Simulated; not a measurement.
Program: an electronic-structure code.

The input (input.yaml):

```yaml
crystal:
  periodic: [false, false, false]
  atoms:
    - { symbol: Ge, position_ang: [0.378603, 0.036046, 0.08746] }
    - { symbol: Ge, position_ang: [0.237222, 0.039678, 2.505158] }
    - { symbol: H, position_ang: [-1.238354, -0.091423, 2.973818] }
    - { symbol: H, position_ang: [0.991417, -1.145959, 3.127183] }
    - { symbol: H, position_ang: [0.766481, 1.349566, 3.111243] }
    - { symbol: H, position_ang: [1.860161, 0.139413, -0.31276] }
    - { symbol: H, position_ang: [-0.38468, 1.237465, -0.485735] }
    - { symbol: H, position_ang: [-0.204467, -1.269278, -0.470834] }
    - { symbol: F, position_ang: [-3.127268, -0.150683, 1.035926] }
    - { symbol: H, position_ang: [-2.623516, -0.144823, 1.818341] }
basis:
  gaussian: { orbitals: def2-mTZVP }
hamiltonian:
  xc: pbe0
neb:
  order_check: false
  images: 9
  f_tol: 0.05
  max_iterations: 8
  optimiser: lbfgs
  climbing: true
  final_atoms:
    - { symbol: Ge, position_ang: [-0.35628853, 0.12137954, -0.86028817] }
    - { symbol: Ge, position_ang: [-0.23234733, -0.14721972, 3.52399162] }
    - { symbol: H, position_ang: [-0.74102688, -0.62734731, 4.89055335] }
    - { symbol: H, position_ang: [0.79026718, -1.15742089, 2.97900529] }
    - { symbol: H, position_ang: [0.44475221, 1.22244815, 3.67810242] }
    - { symbol: H, position_ang: [0.53814748, 0.95879526, 0.06427402] }
    - { symbol: H, position_ang: [-0.08488739, 0.40456634, -2.34366865] }
    - { symbol: H, position_ang: [-0.29780839, -1.37539013, -0.52905495] }
    - { symbol: F, position_ang: [-1.99839147, 0.6327799, -0.55520726] }
    - { symbol: H, position_ang: [-1.40681788, -0.03258914, 2.54209234] }
  initial_path:
    images:
      - { positions_ang: [[0.378603, 0.036046, 0.08746], [0.237222, 0.039678, 2.505158], [-1.238354, -0.091423, 2.973818], [0.991417, -1.145959, 3.127183], [0.766481, 1.349566, 3.111243], [1.860161, 0.139413, -0.31276], [-0.38468, 1.237465, -0.485735], [-0.204467, -1.269278, -0.470834], [-3.127268, -0.150683, 1.035926], [-2.623516, -0.144823, 1.818341]] }
      - { positions_ang: [[0.30787022, 0.02721744, 0.07126833], [0.18447769, 0.03112961, 2.55532958], [-1.27845067, -0.15519617, 3.02862047], [0.99685099, -1.11936144, 3.16072793], [0.67554838, 1.36303426, 3.14444189], [1.78727475, 0.10478673, -0.34665334], [-0.4424999, 1.2435522, -0.4936274], [-0.306887, -1.26768924, -0.48094077], [-2.87484256, -0.11559246, 0.94783913], [-2.39374291, -0.11187892, 1.80279419]] }
      - { positions_ang: [[0.23713744, 0.01838888, 0.05507665], [0.13173339, 0.02258122, 2.60550116], [-1.31854733, -0.21896934, 3.08342294], [1.00228499, -1.09276388, 3.19427286], [0.58461576, 1.37650251, 3.17764078], [1.7143885, 0.07016046, -0.38054669], [-0.50031979, 1.2496394, -0.50151981], [-0.409307, -1.26610049, -0.49104754], [-2.62241712, -0.08050191, 0.85975226], [-2.16396983, -0.07893484, 1.78724738]] }
      - { positions_ang: [[0.16640466, 0.00956032, 0.03888498], [0.07898908, 0.01403283, 2.65567275], [-1.358644, -0.28274252, 3.1382254], [1.00771898, -1.06616632, 3.22781779], [0.49368315, 1.38997077, 3.21083967], [1.64150224, 0.03553419, -0.41444003], [-0.55813969, 1.25572659, -0.50941221], [-0.511727, -1.26451173, -0.50115431], [-2.36999168, -0.04541137, 0.7716654], [-1.93419674, -0.04599076, 1.77170056]] }
      - { positions_ang: [[0.09567188, 0.00073175, 0.02269331], [0.02624478, 0.00548445, 2.70584433], [-1.39874067, -0.34651569, 3.19302787], [1.01315298, -1.03956876, 3.26136272], [0.40275053, 1.40343902, 3.24403856], [1.56861599, 0.00090792, -0.44833338], [-0.61595958, 1.26181379, -0.51730462], [-0.614147, -1.26292297, -0.51126108], [-2.11756625, -0.01032082, 0.68357853], [-1.70442365, -0.01304668, 1.75615375]] }
      - { positions_ang: [[0.02493909, -0.00809681, 0.00650164], [-0.02649953, -0.00306394, 2.75601591], [-1.43883734, -0.41028886, 3.24783034], [1.01858697, -1.0129712, 3.29490765], [0.31181791, 1.41690728, 3.27723745], [1.49572974, -0.03371835, -0.48222672], [-0.67377948, 1.26790099, -0.52519702], [-0.716567, -1.26133422, -0.52136785], [-1.86514081, 0.02476972, 0.59549166], [-1.47465057, 0.01989739, 1.74060694]] }
      - { positions_ang: [[-0.05130643, 0.01779846, -0.16685632], [-0.06766909, -0.0318951, 2.90961105], [-1.29927525, -0.45370055, 3.57637494], [0.97292301, -1.04186114, 3.23172718], [0.33840477, 1.37801545, 3.35741044], [1.30421329, 0.16478437, -0.37292657], [-0.55600106, 1.09523406, -0.88889135], [-0.63281528, -1.2841454, -0.52290527], [-1.89179094, 0.14637176, 0.36535188], [-1.46108403, 0.00940009, 1.90090402]] }
      - { positions_ang: [[-0.12755196, 0.04369373, -0.34021429], [-0.10883865, -0.06072625, 3.06320619], [-1.15971316, -0.49711224, 3.90491954], [0.92725905, -1.07075108, 3.16854671], [0.36499163, 1.33912363, 3.43758344], [1.11269684, 0.36328709, -0.26362643], [-0.43822264, 0.92256713, -1.25258567], [-0.54906356, -1.30695658, -0.52444269], [-1.91844107, 0.26797379, 0.13521209], [-1.44751749, -0.00109722, 2.0612011]] }
      - { positions_ang: [[-0.20379748, 0.069589, -0.51357225], [-0.15000821, -0.08955741, 3.21680133], [-1.02015107, -0.54052393, 4.23346415], [0.88159509, -1.09964102, 3.10536623], [0.39157849, 1.3002318, 3.51775643], [0.92118038, 0.56178982, -0.15432628], [-0.32044422, 0.7499002, -1.61628], [-0.46531183, -1.32976776, -0.52598011], [-1.9450912, 0.38957583, -0.09492769], [-1.43395095, -0.01159453, 2.22149818]] }
      - { positions_ang: [[-0.28004301, 0.09548427, -0.68693021], [-0.19117777, -0.11838856, 3.37039647], [-0.88058898, -0.58393562, 4.56200875], [0.83593114, -1.12853095, 3.04218576], [0.41816535, 1.26133997, 3.59792943], [0.72966393, 0.76029254, -0.04502613], [-0.2026658, 0.57723327, -1.97997432], [-0.38156011, -1.35257895, -0.52751753], [-1.97174134, 0.51117786, -0.32506748], [-1.42038442, -0.02209183, 2.38179526]] }
      - { positions_ang: [[-0.35628853, 0.12137954, -0.86028817], [-0.23234733, -0.14721972, 3.52399162], [-0.74102688, -0.62734731, 4.89055335], [0.79026718, -1.15742089, 2.97900529], [0.44475221, 1.22244815, 3.67810242], [0.53814748, 0.95879526, 0.06427402], [-0.08488739, 0.40456634, -2.34366865], [-0.29780839, -1.37539013, -0.52905495], [-1.99839147, 0.6327799, -0.55520726], [-1.40681788, -0.03258914, 2.54209234]] }
  spring: -5.0
```

Command:

```bash
$ dft run input.yaml --threads 4 --pin off --max-ram 5120MiB --backend cpu --events-out ev --progress --plain --runs-dir out
```

Problem. What happens when this is run?

Solution. The program refused the input.

```
Error: invalid value for `neb.spring`: must be finite and > 0; got -5 eV/Å²
```

Run time: the PBE0/def2-mTZVP path search behind this (10 atoms in its input) lasted 0.02 s of wall time on 4 threads of Arm Neoverse V2. The host was shared, and the program was a development build.
